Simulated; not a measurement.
**Strength of the S–Ge bond: CH6GeS2 → CH3S2 + GeH3**

Species: CH6GeS2 `CS[S][GeH3]`, singlet; CH3S2 (methyldithio radical) `CS[S]`, doublet; GeH3 `[GeH3]`, doublet. 

Shapes, held fixed at every level: PBE0-D4/def2-TZVP. Flexible molecules stand in one conformer, not always the lowest. Programs: an electronic-structure code. The zero-point and thermal change to 298 K, harmonic and unscaled (PBE0-D4/def2-TZVP), is -9.6 kJ/mol.

```tsv
level	kind	ΔH(298 K) (kJ/mol)	less CCSD(T)/def2-TZVPP	core time (sum over the molecules)
HF/def2-TZVPP	Hartree–Fock	+168.5	-79.6	–
SPW92/def2-TZVPP	LDA	+274.6	+26.5	8.3 s
PBE0-D4/def2-TZVPP	global hybrid	+242.8	-5.3	23 s
wB97M-V/def2-TZVPP	range-separated hybrid	+249.5	+1.4	70 s
MP2/def2-TZVPP	perturbation theory	+265.4	+17.3	–
CCSD(T)/def2-SVP	coupled cluster or CI	+236.5	-11.6	31 s
CCSD(T)/def2-TZVPP	coupled cluster or CI	+248.1	0.0	13 min
```

The highest level, CCSD(T)/def2-TZVPP, gives ΔH(298 K) = +248.1 kJ/mol; the levels span +168.5 to +274.6. The column of differences is taken from that level and isn't an error. Hartree–Fock misses the correlation of the pair that is broken and comes out low. No measured value is set beside it here. Open shells run unrestricted unless RO is named. Relativity is left out for Ge unless named. Correlated rows may include outer-core shells of Ge, which these sets cover unevenly. Core time is wall time times threads, on shared x86 and Arm servers, and rough.

Timing: 18 timed runs behind this (inputs of 4 to 10 atoms) took 0.4 s to 2.6 min of wall time each (median 3.2 s), on 2 to 4 threads of Arm Neoverse V1 (where recorded). Of these: CCSD(T)/def2-SVP single point (3 runs), 0.75 to 5.5 s each; PBE0-D4/def2-TZVP vibrational analysis (3 runs), 6.5 s to 2.3 min each. Each time covers all that its run computed. Some hosts were shared, and the program was a development build.
